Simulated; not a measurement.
Question: Name a neutral molecule of B, C, N and H with LUMO energy (PBE0/def2-TZVPP) between 0.35 and 0.65 eV and HOMO energy (PBE0/def2-TZVPP) between -7.75 and -7.45 eV (PBE0-D4/def2-TZVP geometry).

Answer: `[BH3-][NH+](C)C` (0.47 eV, -7.69 eV). Other molecules can fit too; these were computed, each in one conformer that needn't be the lowest.

Wall-clock time of a run on this molecule: PBE0-D4/def2-TZVP vibrational analysis, 2.5 min. It ran on 4 threads of Arm Neoverse V1. Shared host; development build.
